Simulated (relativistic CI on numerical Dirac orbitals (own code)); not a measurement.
# Ds XLV: q coefficients and field-shift factors

Method of calculation: Dirac-Coulomb-Breit CI, KLI orbitals optimised for each configuration, derivatives by finite differences, unscaled Slater integrals, QED left out (own radial code, finite nucleus).

CI space (outside the closed core [Kr] 4d10 4f14): 5s²5p⁴, 5s5p⁵, 5s²5p³5d, 5p⁶, 5s²5p²5d², 5s²5p³5f, 5s5p⁴5d, 5s²5p²5f². Levels of other configurations are missing.

With x = (α/α₀)² − 1 an excitation energy changes as ω = ω₀ + qx; K = 2q/ω₀ is the relative enhancement. Terms are leading LS components, so labels can repeat. The field-shift factor is F = δν/δ⟨r²⟩ for the transition from the lowest level.

Lowest level 5s²5p⁴ ³P2.

```
        Level  ω₀ (cm⁻¹)   q (cm⁻¹)       K  F (GHz/fm²)
   5s²5p⁴ ¹S0      63558       1950  0.0614         12.3
5s²5p³5d ³D°2    1317752      75160   0.114          275
5s²5p³5d ³P°0    1337303      74930   0.112          285
5s²5p³5d ³D°1    1346478      83380   0.124          222
5s²5p³5d ³F°3    1347304      77750   0.115          289
5s²5p³5d ³F°4    1641362     397400   0.484          388
5s²5p³5d ³D°2    1679691     419000   0.499          239
5s²5p³5d ³D°3    1758592     409200   0.465          362
5s²5p³5d ³D°1    1782723     412200   0.462          337
   5s²5p⁴ ³P1    1870161  3.227e+06    3.45        -5580
   5s²5p⁴ ¹D2    1898748  3.216e+06    3.39        -5570
5s²5p²5d² ³F2    2639127     175400   0.133          430
5s²5p²5d² ³P0    2700373     180200   0.133          426
   5s5p⁵ ³P°2    2798876  3.438e+06    2.46       -25400
   5s5p⁵ ¹P°1    2892208   3.42e+06    2.37       -24300
5s²5p²5d² ³F3    2995138     510300   0.341          491
5s²5p²5d² ¹G4    3019598     494300   0.327          510
5s²5p²5d² ³P2    3022482     510500   0.338          488
5s²5p²5d² ³P1    3037410     516200    0.34          462
5s²5p³5d ³F°2    3161951   3.31e+06    2.09        -5310
5s²5p³5d ⁵D°1    3162978  3.314e+06     2.1        -5600
5s²5p³5d ⁵D°0    3170362   3.32e+06    2.09        -5360
5s²5p³5d ³G°3    3190113  3.309e+06    2.07        -5290
```

At this charge energies of transitions that change n are usually good to better than 1 %, and those within a shell (Δn = 0) to a few per cent.
